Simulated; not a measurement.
Results of a calculation; reference values are marked as such.
Task: Isoelectronic series with 41 electrons, all held in the configuration [Kr] 4d5, which need not be the ground one along the series. Code: a radial shooting solver on a logarithmic mesh with Libxc functionals. Model: scalar-relativistic Kohn-Sham, PBE, spin-polarised, spherical densities, finite nucleus; open shells are filled with parallel spins first (spin-orbit coupling, left out, can overturn this in heavy ions); Fermi nuclear charge, rms radius of each element as measured or else 0.836 A^(1/3) + 0.57 fm. Total energies (hartree) and mean radii <r> (bohr):

ion,E (hartree),4d up,4p down
Eu22+,-10640.1828,0.5668,0.5524
Ho26+,-12301.5992,0.5079,0.5001
Tm28+,-13184.2680,0.4830,0.4774
Lu30+,-14102.3231,0.4604,0.4566
Ta32+,-15056.5938,0.4399,0.4376
Re34+,-16047.6895,0.4212,0.4199
Ir36+,-17076.3900,0.4040,0.4036
Au38+,-18143.5333,0.3882,0.3885
Tl40+,-19250.0022,0.3736,0.3744
Bi42+,-20396.7477,0.3600,0.3612
At44+,-21584.8696,0.3474,0.3489
Fr46+,-22815.0691,0.3356,0.3373
Ac48+,-24089.3723,0.3246,0.3264
Pa50+,-25408.4735,0.3142,0.3162
Np52+,-26773.8718,0.3045,0.3065

Estimate the row of Tb24+.

Result: E (hartree) -11453.8001; 4d up 0.5357; 4p down 0.5250.

Cost: 16 timed runs behind this took 0.18 to 0.19 s of wall time each (median 0.18 s), on one thread (processor not recorded).
